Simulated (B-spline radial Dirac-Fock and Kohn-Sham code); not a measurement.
# U⁸²⁺: scattering cross sections and density moments

System: uranium as U⁸²⁺, 1s2 2s2 2p6.

The run's input, task.json:

```json
{"items": [{
  "Z": 92,
  "q": 82,
  "cfg": [[1, 0, 2], [2, 0, 2], [2, 1, 6]],
  "A": 238,
  "rrms": 5.8571,
  "do": ["scatter"],
  "s": [0.0, 0.04, 0.05, 0.07, 0.08, 0.1, 0.12, 0.15, 0.18, 0.21, 0.26, 0.32, 0.38, 0.46, 0.56, 0.68, 0.83, 1.01, 1.22, 1.49, 1.81, 2.19],
  "pz": [0, 0.1, 0.14, 0.2, 0.27, 0.38, 0.54, 0.76, 1.1, 1.5, 2.1, 2.9, 4.1, 5.7, 8.0, 11.0, 16.0, 22.0, 31.0, 43.0, 60.0],
  "hv_scatter": [1000, 8047.8, 10000, 20000, 30000, 50000, 500000, 1000000]
}]}
```

Command: `python xray_run.py task.json out`

Model: Dirac-Fock densities. Program: a B-spline atomic structure program.

- Sum of ⟨r⟩: 0.4484 bohr
- Sum of ⟨r²⟩: 0.02776 bohr²
- Sum of ⟨1/r⟩: 463.06 per bohr
- Langevin diamagnetic susceptibility: -0.0220 × 10⁻⁶ cm³/mol
- Lamb shielding (α²/3)Σ⟨1/r⟩: 8220 ppm

Coherent scattering is the Thomson cross section weighted by f₀², without anomalous dispersion; incoherent scattering is Klein-Nishina weighted by S. The Lamb formula is the non-relativistic shielding expression. Electron correlation is left out. A dash stands where the photon energy is too low for the approximation behind that column; near and below the binding energies the other columns are rough too.

```csv
hν (keV),coherent (b),incoherent (b),incoherent per electron (b)
1,66.52,–,–
8.0478,65.96,–,–
10,65.65,–,–
20,63.14,–,–
30,59.30,–,–
50,49.38,–,–
500,2.312,2.447,0.245
1000,0.6494,1.966,0.197
```

Values without a named source are computed, but for edge energies of neutral atoms, which are taken from tables.
